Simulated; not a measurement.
Neutral aluminium, 13 electrons, occupied as [Ne] 3s2 3p1 (the NIST ground configuration). Method: non-relativistic Kohn-Sham, PBEsol, spin-unpolarised, spherical densities, point nucleus; computed with a radial shooting solver on a logarithmic mesh with Libxc functionals.

Normalised radial functions P(r) = r R(r), r in bohr:

```
   r/bohr * 2s, o 3s (the largest magnitude, 1.31, reaches the edge; | marks zero, & curves that meet)
 0.006456                             |o *
  0.00834                             |o  *
  0.01077                             |o   *
  0.01392                             |o    *
  0.01798                             | o    *
  0.02322                             | o     *
  0.02976                             | o       *
  0.03844                             |  o       *
  0.04965                             |  o        *
  0.06414                             |  o        *
  0.08285                             |  o        *
    0.107                             | o      *
   0.1383                             |o  *
   0.1786                           *o|
   0.2307                   *      o  |
    0.298           *            o    |
   0.3849    *                  o     |
   0.4972  *                    o     |
   0.6423    *                     o  |
   0.8297          *                  |o
    1.072                 *           |     o
    1.384                       *     |         o
    1.774                           * |            o
    2.292                            *|             o
     2.96                             *          o
    3.824                             *       o
     4.94                             *   o
    6.381                             *o
    8.243                             &
    10.65                             &
```

2s: eigenvalue -107.40 eV, 1 radial node at r = 0.166 bohr, <r> = 0.629 bohr, 90 % of the charge inside 0.995 bohr. 3s: eigenvalue -7.692 eV, 2 radial nodes at r = 0.162, 0.803 bohr, <r> = 2.55 bohr, 90 % of the charge inside 3.91 bohr.

Run time: the run behind this took 0.05 s of wall time on one thread (processor not recorded).
